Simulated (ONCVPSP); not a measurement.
## PBEsol ONCV dataset for astatine (At), scalar-relativistic all-electron reference.

The input file (ONCVPSP 4.0.1):

```
# ATOM AND REFERENCE CONFIGURATION
# atsym  z   nc   nv     iexc    psfile
  At 85.00   10    5  -116133      upf
#
#   n    l    f
    1    0    2.00
    2    0    2.00
    2    1    6.00
    3    0    2.00
    3    1    6.00
    3    2   10.00
    4    0    2.00
    4    1    6.00
    4    2   10.00
    4    3   14.00
    5    0    2.00
    5    1    6.00
    5    2   10.00
    6    0    2.00
    6    1    5.00
#
# PSEUDOPOTENTIAL AND OPTIMIZATION
# lmax
    2
#
#   l,   rc,      ep,       ncon, nbas, qcut
    0    1.40    0.00    4    7    7.90
    1    1.55    0.00    4    8    8.50
    2    1.80    0.00    4    9    7.30
#
# LOCAL POTENTIAL
# lloc, lpopt,  rc(5),   dvloc0
    4    5    1.05    4.00
#
# VANDERBILT-KLEINMAN-BYLANDER PROJECTORs
# l, nproj, debl
    0    2    2.90
    1    3    2.70
    2    1    0.60
#
# MODEL CORE CHARGE
# icmod, fcfact, rcfact
    3    2.75    1.40
#
# LOG DERIVATIVE ANALYSIS
# epsh1, epsh2, depsh
   -8.00    5.00    0.04
#
# OUTPUT GRID
# rlmax, drl
    6.00    0.01
#
# TEST CONFIGURATIONS
# ncnf
    4
# nvcnf
#   n    l    f
    5
    5    0    2.00
    5    1    6.00
    5    2   10.00
    6    0    2.00
    6    1    4.00
#
    5
    5    0    2.00
    5    1    6.00
    5    2   10.00
    6    0    2.00
    6    1    3.00
#
    5
    5    0    2.00
    5    1    6.00
    5    2   10.00
    6    0    2.00
    6    1    2.00
#
    5
    5    0    2.00
    5    1    6.00
    5    2   10.00
    6    0    1.00
    6    1    5.00
#
```

Command:

```bash
oncvpsp.x < At.dat > At.out
```

Resulting log (shortened: citation, most of the input echo, consistency checks and plot data are left out):

```
ONCVPSP  (Optimized Norm-Conservinng Vanderbilt PSeudopotential)
scalar-relativistic version 4.0.1

#   n    l    f        energy (Ha)
    1    0    2.00    -3.5247221E+03
    2    0    2.00    -6.3900074E+02
    2    1    6.00    -5.4334148E+02
    3    0    2.00    -1.5590120E+02
    3    1    6.00    -1.2877427E+02
    3    2   10.00    -1.0241225E+02
    4    0    2.00    -3.6704663E+01
    4    1    6.00    -2.7823662E+01
    4    2   10.00    -1.7951530E+01
    4    3   14.00    -7.1486725E+00
    5    0    2.00    -6.8545961E+00
    5    1    6.00    -4.2915301E+00
    5    2   10.00    -1.4552240E+00
    6    0    2.00    -7.1423408E-01
    6    1    5.00    -2.4596091E-01

Reference configufation results
  iterations    25
  all-electron total energy (Ha)   -2.28619915D+04

Begin loop to  construct optimized pseudo wave functions
and semi-local pseudopoentials for all angular momenta

Calculating optimized projector #   1

 for l=   0

    Fraction of norm inside rc  0.982071
    Optimizing pswf for qcut=   7.91 a_B^-1,  ecut=  31.25 Ha
    Residual kinetic energy error=  8.92D-05 Ha

    Energy error per electron        Cutoff
         Ha          eV             Ha
         0.01000     0.27211       19.51
         0.00100     0.02721       25.74
         0.00010     0.00272       31.26
         0.00001     0.00027       65.85

Calculating optimized projector #   2

 for l=   0

    Fraction of norm inside rc  0.174705
    Optimizing pswf for qcut=   7.91 a_B^-1,  ecut=  31.25 Ha
    Residual kinetic energy error=  4.48D-04 Ha

    Energy error per electron        Cutoff
         Ha          eV             Ha
         0.01000     0.27211       21.38
         0.00100     0.02721       28.92
         0.00010     0.00272       63.61
         0.00001     0.00027       88.01

   Wellstate for l =  1  n =  8
     eigenvalue =   2.4540
     asymptotic potential =   2.9540
     half-point radius =  3.8564

Calculating optimized projector #   1

 for l=   1

    Fraction of norm inside rc  0.973308
    Optimizing pswf for qcut=   8.49 a_B^-1,  ecut=  36.03 Ha
    Residual kinetic energy error=  4.50D-07 Ha

    Energy error per electron        Cutoff
         Ha          eV             Ha
         0.01000     0.27211       17.80
         0.00100     0.02721       21.97
         0.00010     0.00272       25.25
         0.00001     0.00027       28.31

Calculating optimized projector #   2

 for l=   1

    Fraction of norm inside rc  0.093094
    Optimizing pswf for qcut=   8.49 a_B^-1,  ecut=  36.03 Ha
    Residual kinetic energy error=  7.35D-06 Ha

    Energy error per electron        Cutoff
         Ha          eV             Ha
         0.01000     0.27211       14.42
         0.00100     0.02721       18.44
         0.00010     0.00272       22.50
         0.00001     0.00027       34.70

Calculating optimized projector #   3

 for l=   1

    Fraction of norm inside rc  0.079724
    Optimizing pswf for qcut=   8.49 a_B^-1,  ecut=  36.03 Ha
    Residual kinetic energy error=  2.72D-05 Ha

    Energy error per electron        Cutoff
         Ha          eV             Ha
         0.01000     0.27211       15.40
         0.00100     0.02721       19.24
         0.00010     0.00272       30.96
         0.00001     0.00027       45.65

Calculating optimized projector #   1

 for l=   2

    Fraction of norm inside rc  0.934183
    Optimizing pswf for qcut=   7.31 a_B^-1,  ecut=  26.72 Ha
    Residual kinetic energy error=  1.09D-04 Ha

    Energy error per electron        Cutoff
         Ha          eV             Ha
         0.01000     0.27211       19.80
         0.00100     0.02721       23.45
         0.00010     0.00272       27.56
         0.00001     0.00027       88.85

Construct Vanderbilt / Kleinmman-Bylander projectors

B matrix Hermiticity error, ll=   0
   1   2    2.0187E-03

  Orthonormal projector coefficients  1.4838E+01  2.5631E+00

B matrix Hermiticity error, ll=   1
   1   2    8.3618E-04
   1   3    1.1898E-03
   2   3   -1.8727E-04

  Orthonormal projector coefficients  1.2716E+01  3.2845E+00  7.0020E-01

Model core correction analysis
  based on d2Exc/dn_idn_j

d2excae - all-electron derivatives

   -3.158790D-02   -2.753869D-02   -1.837390D-02   -2.942225D-03
   -1.656479D-03
   -2.753874D-02   -2.694484D-02   -2.107569D-02   -3.869409D-03
   -1.739893D-03
   -1.837397D-02   -2.107572D-02   -2.136591D-02   -8.619075D-03
   -3.655053D-03
   -2.942229D-03   -3.869349D-03   -8.618833D-03   -2.137056D-02
   -1.592518D-02
   -1.656502D-03   -1.739900D-03   -3.655001D-03   -1.592510D-02
   -1.858094D-02

d2excps - pseudofunction derivatives with no core correction

   -5.464060D-02   -3.859025D-02   -2.039738D-02   -6.314713D-03
   -2.814675D-03
   -3.859119D-02   -3.456945D-02   -2.334954D-02   -5.313501D-03
   -2.520112D-03
   -2.039753D-02   -2.334966D-02   -2.375392D-02   -8.988417D-03
   -3.843610D-03
   -6.316356D-03   -5.313498D-03   -8.988178D-03   -2.180352D-02
   -1.608014D-02
   -2.814864D-03   -2.520151D-03   -3.843557D-03   -1.608006D-02
   -1.865866D-02

rms 2nd derivative error    5.964913E-03

rmatch, rhocmatch    0.6687   37.0305

Teter function model core charge with specified parameters

d2excps - pseudofunction derivatives with core correction

   -3.452346D-02   -2.840203D-02   -1.709668D-02   -3.762927D-03
   -1.889083D-03
   -2.840208D-02   -2.749005D-02   -2.065402D-02   -4.239785D-03
   -1.927702D-03
   -1.709668D-02   -2.065399D-02   -2.257239D-02   -8.736112D-03
   -3.643864D-03
   -3.762942D-03   -4.239728D-03   -8.735876D-03   -2.145859D-02
   -1.597312D-02
   -1.889105D-03   -1.927709D-03   -3.643810D-03   -1.597304D-02
   -1.860579D-02

rms 2nd derivative error    8.323557E-04

Pseudoatom total energy -264.215795

Diagnostic tests using Vanderbilt-Kleinman-Bylander pseudopotentials
  1 or more projectors used as specified by nproj input data

   l    rcore       rmatch      e in        delta e   norm test  slope test

   0   1.4040131   1.4466420  -6.8545961   0.0000141   1.0004002   1.0003591
   0   1.4040131   1.4466420  -0.7142341   0.0000108   1.0000890   1.0000635

   1   1.5543071   1.6014993  -4.2915301   0.0000088   1.0003373   1.0003232
   1   1.5543071   1.6014993  -0.2459609   0.0000116   1.0000682   1.0000502
   1   1.5543071   1.6014993   2.4540391   0.0000855   1.0004037   1.0004037

   2   1.8050380   1.8598429  -1.4552240  -0.0000032   0.9999929   1.0000028

 Testing for bound ghosts
   n   l    E NL Schr. Eq   E Basis Diag.   E Cutoff

   1   0       -6.854582       -6.854574     97.29
   2   0       -0.714223       -0.700597     97.29

   2   1       -4.291521       -4.291521    164.83
   3   1       -0.245949       -0.206983    164.83

   3   2       -1.455227       -1.455222    106.37

 Testing for highly-localized positive-energy ghosts
       l    <radius>/rc     E Basis Diag.   E Cutoff

       0        0.862708        7.901158     97.29  WARNING - GHOST(+)

Test configuration 0

   n   l     f        eae           eps        diff
   1   0  2.0000-3524.72213535
   2   0  2.0000 -639.00074439
   2   1  6.0000 -543.34148394
   3   0  2.0000 -155.90119761
   3   1  6.0000 -128.77426620
   3   2 10.0000 -102.41224829
   4   0  2.0000  -36.70466288
   4   1  6.0000  -27.82366219
   4   2 10.0000  -17.95153008
   4   3 14.0000   -7.14867247
   5   0  2.0000   -6.85459609   -6.85458202    1.41D-05
   5   1  6.0000   -4.29153009   -4.29152128    8.81D-06
   5   2 10.0000   -1.45522405   -1.45522722   -3.17D-06
   6   0  2.0000   -0.71423408   -0.71422324    1.08D-05
   6   1  5.0000   -0.24596091   -0.24594929    1.16D-05

    Total energies and differences
      AE_ref= -2.28619915D+04  AE_tst= -2.28619915D+04  dif=  0.00D+00
      PS_ref= -2.64215795D+02  PS_tst= -2.64215795D+02  dif=  1.42D-12
      PSP excitation error= -1.42D-12

Test configuration 1

   n   l     f        eae           eps        diff
   1   0  2.0000-3525.05645504
   2   0  2.0000 -639.33403153
   2   1  6.0000 -543.67485545
   3   0  2.0000 -156.23406634
   3   1  6.0000 -129.10714042
   3   2 10.0000 -102.74510559
   4   0  2.0000  -37.03721858
   4   1  6.0000  -28.15617840
   4   2 10.0000  -18.28399340
   4   3 14.0000   -7.48107845
   5   0  2.0000   -7.18604563   -7.18665735   -6.12D-04
   5   1  6.0000   -4.62269898   -4.62304275   -3.44D-04
   5   2 10.0000   -1.78494002   -1.78495400   -1.40D-05
   6   0  2.0000   -1.02701380   -1.02702507   -1.13D-05
   6   1  4.0000   -0.53331150   -0.53330762    3.88D-06

    Total energies and differences
      AE_ref= -2.28619915D+04  AE_tst= -2.28616049D+04  dif=  3.87D-01
      PS_ref= -2.64215795D+02  PS_tst= -2.63829020D+02  dif=  3.87D-01
      PSP excitation error= -1.80D-04

Test configuration 2

   n   l     f        eae           eps        diff
   1   0  2.0000-3525.43579402
   2   0  2.0000 -639.71147259
   2   1  6.0000 -544.05244467
   3   0  2.0000 -156.61069991
   3   1  6.0000 -129.48378170
   3   2 10.0000 -103.12172521
   4   0  2.0000  -37.41321518
   4   1  6.0000  -28.53209197
   4   2 10.0000  -18.65980205
   4   3 14.0000   -7.85677438
   5   0  2.0000   -7.55980907   -7.56164379   -1.83D-03
   5   1  6.0000   -4.99584070   -4.99685806   -1.02D-03
   5   2 10.0000   -2.15533351   -2.15535847   -2.50D-05
   6   0  2.0000   -1.37216931   -1.37225773   -8.84D-05
   6   1  3.0000   -0.85022248   -0.85025666   -3.42D-05

    Total energies and differences
      AE_ref= -2.28619915D+04  AE_tst= -2.28609156D+04  dif=  1.08D+00
      PS_ref= -2.64215795D+02  PS_tst= -2.63139373D+02  dif=  1.08D+00
      PSP excitation error= -5.38D-04

Test configuration 3

   n   l     f        eae           eps        diff
   1   0  2.0000-3525.85280069
   2   0  2.0000 -640.12562685
   2   1  6.0000 -544.46681696
   3   0  2.0000 -157.02360211
   3   1  6.0000 -129.89669355
   3   2 10.0000 -103.53461309
   4   0  2.0000  -37.82510325
   4   1  6.0000  -28.94384619
   4   2 10.0000  -19.07139203
   4   3 14.0000   -8.26818877
   5   0  2.0000   -7.96817017   -7.97191161   -3.74D-03
   5   1  6.0000   -5.40317430   -5.40523845   -2.06D-03
   5   2 10.0000   -2.55847250   -2.55852194   -4.94D-05
   6   0  2.0000   -1.74204261   -1.74229729   -2.55D-04
   6   1  2.0000   -1.18981852   -1.18994707   -1.29D-04

    Total energies and differences
      AE_ref= -2.28619915D+04  AE_tst= -2.28598978D+04  dif=  2.09D+00
      PS_ref= -2.64215795D+02  PS_tst= -2.62120949D+02  dif=  2.09D+00
      PSP excitation error= -1.13D-03

Test configuration 4

   n   l     f        eae           eps        diff
   1   0  2.0000-3525.12249787
   2   0  2.0000 -639.39898697
   2   1  6.0000 -543.73963995
   3   0  2.0000 -156.29959315
   3   1  6.0000 -129.17263863
   3   2 10.0000 -102.81053181
   4   0  2.0000  -37.10280582
   4   1  6.0000  -28.22168285
   4   2 10.0000  -18.34939678
   4   3 14.0000   -7.54644457
   5   0  2.0000   -7.25020038   -7.25325844   -3.06D-03
   5   1  6.0000   -4.68590782   -4.68700541   -1.10D-03
   5   2 10.0000   -1.84366109   -1.84344402    2.17D-04
   6   0  1.0000   -1.06386965   -1.06420040   -3.31D-04
   6   1  5.0000   -0.55960758   -0.55963822   -3.06D-05

    Total energies and differences
      AE_ref= -2.28619915D+04  AE_tst= -2.28611060D+04  dif=  8.86D-01
      PS_ref= -2.64215795D+02  PS_tst= -2.63329848D+02  dif=  8.86D-01
      PSP excitation error= -4.16D-04
```

The run took about 5.2 s on one core of a shared server CPU.
